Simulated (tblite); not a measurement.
CH8GeSSi.
Numbering: `[SH:1][SiH2:2][CH2:3][GeH3:4]` (hydrogens: H5 on S1; H6, H7 on Si2; H8, H9 on C3; H10, H11, H12 on Ge4)

Computed with GFN2-xTB (tblite), gas phase: L-BFGS steps from a force-field or distance-geometry start until the largest atomic force falls under 0.01 eV/Å.

Step 47: E = -357.1541 eV
```
atom  x, y, z in Å  |  force x, y, z in eV/Å
S1      2.9927   -0.2703    0.5274   -0.053   0.040  -0.073
Si2     1.2720    0.6647   -0.3932    0.134  -0.049   0.043
C3     -0.1441   -0.5993   -0.4485   -0.015  -0.071   0.055
Ge4    -1.8997    0.0290    0.1831   -0.071   0.098  -0.083
H5      2.3711   -0.7690    1.5842   -0.023   0.006   0.023
H6      0.9804    1.8510    0.4068   -0.062   0.009   0.004
H7      1.7731    0.9959   -1.7173   -0.026   0.039  -0.051
H8      0.1142   -1.4501    0.1837    0.019  -0.054  -0.002
H9     -0.2555   -0.9976   -1.4574    0.007   0.047   0.015
H10    -1.7785    0.8914    1.3987    0.008  -0.011   0.006
H11    -2.6807    0.8023   -0.8373    0.131   0.006   0.016
H12    -2.7438   -1.1488    0.5438   -0.047  -0.059   0.047
```

Step 48: E = -357.1547 eV
```
atom  x, y, z in Å  |  force x, y, z in eV/Å
S1      2.9949   -0.2339    0.5221   -0.120  -0.077   0.117
Si2     1.2683    0.6788   -0.4019    0.070  -0.060   0.019
C3     -0.1360   -0.6033   -0.4249    0.016  -0.123   0.061
Ge4    -1.8979    0.0308    0.1823   -0.105   0.030  -0.056
H5      2.3552   -0.8156    1.5374    0.091   0.098  -0.134
H6      0.9757    1.8767    0.3833   -0.067  -0.015  -0.018
H7      1.7602    0.9885   -1.7347   -0.039   0.049  -0.053
H8      0.1282   -1.4235    0.2497   -0.010  -0.004  -0.088
H9     -0.2407   -1.0469   -1.4199    0.033   0.105   0.133
H10    -1.7941    0.8483    1.4322    0.007  -0.034  -0.016
H11    -2.6416    0.8520   -0.8262    0.119   0.016  -0.002
H12    -2.7709   -1.1526    0.4749    0.004   0.015   0.037
```

Step 49: E = -357.1569 eV
```
atom  x, y, z in Å  |  force x, y, z in eV/Å
S1      2.9808   -0.2225    0.5255    0.161   0.021  -0.089
Si2     1.2610    0.6772   -0.4017   -0.068  -0.035  -0.014
C3     -0.1328   -0.6196   -0.4261    0.005   0.114   0.134
Ge4    -1.8869    0.0295    0.1858   -0.016  -0.068  -0.093
H5      2.3462   -0.8095    1.5201   -0.070  -0.053   0.125
H6      0.9538    1.8698    0.3877   -0.063  -0.024  -0.033
H7      1.7462    0.9942   -1.7332   -0.022   0.056  -0.080
H8      0.1374   -1.4259    0.2531    0.023  -0.155   0.001
H9     -0.2431   -1.0652   -1.4140    0.038   0.053   0.012
H10    -1.7861    0.8430    1.4265    0.038   0.028   0.121
H11    -2.5979    0.8646   -0.8166    0.012   0.104  -0.135
H12    -2.7774   -1.1365    0.4671   -0.037  -0.042   0.049
```

Step 50: E = -357.1592 eV
```
atom  x, y, z in Å  |  force x, y, z in eV/Å
S1      2.9856   -0.2266    0.5258    0.060  -0.012  -0.022
Si2     1.2629    0.6754   -0.4013   -0.020  -0.024  -0.011
C3     -0.1341   -0.6163   -0.4271    0.010   0.028   0.088
Ge4    -1.8904    0.0304    0.1823   -0.025  -0.028  -0.042
H5      2.3479   -0.8080    1.5287   -0.013  -0.001   0.037
H6      0.9558    1.8682    0.3882   -0.057  -0.026  -0.030
H7      1.7487    0.9963   -1.7334   -0.031   0.044  -0.052
H8      0.1334   -1.4291    0.2487    0.009  -0.102  -0.022
H9     -0.2410   -1.0598   -1.4184    0.033   0.073   0.056
H10    -1.7809    0.8472    1.4261    0.020  -0.005   0.054
H11    -2.6125    0.8620   -0.8203    0.043   0.072  -0.095
H12    -2.7741   -1.1404    0.4748   -0.027  -0.019   0.040
```

Task: Estimate the geometry and energy of step 51. (The exact step hangs on the optimiser's Hessian estimate; all steps are aligned on step 50, rigid shifts and turns removed.)

Result: E = -357.1612 eV, largest force 0.106 eV/Å
```
atom  x, y, z in Å  |  force x, y, z in eV/Å
S1      2.9875   -0.2273    0.5265    0.013  -0.026   0.007
Si2     1.2629    0.6729   -0.4013    0.000  -0.001  -0.019
C3     -0.1345   -0.6174   -0.4272    0.015  -0.010   0.066
Ge4    -1.8913    0.0305    0.1794   -0.023  -0.009   0.013
H5      2.3468   -0.8053    1.5328    0.016   0.021  -0.003
H6      0.9507    1.8641    0.3894   -0.048  -0.030  -0.031
H7      1.7467    1.0007   -1.7342   -0.038   0.030  -0.021
H8      0.1320   -1.4338    0.2461    0.000  -0.074  -0.031
H9     -0.2385   -1.0586   -1.4203    0.026   0.071   0.063
H10    -1.7729    0.8498    1.4253    0.005  -0.031   0.007
H11    -2.6138    0.8648   -0.8229    0.050   0.052  -0.078
H12    -2.7742   -1.1411    0.4806   -0.017   0.006   0.026
```

The energy changes by -0.0020 eV. The first-order estimate −F·Δx gives -0.0024 eV and the mean of the old and new forces, exact on a quadratic surface, -0.0019 eV. The step makes an angle of 57° with the force vector and moves no atom by more than 0.008 Å.

The cost below is that of the whole relaxation. On one thread, Arm Neoverse N1 (aarch64), shared host with 64 logical CPUs at a one-minute load of 61, this took 1.4 s wall.
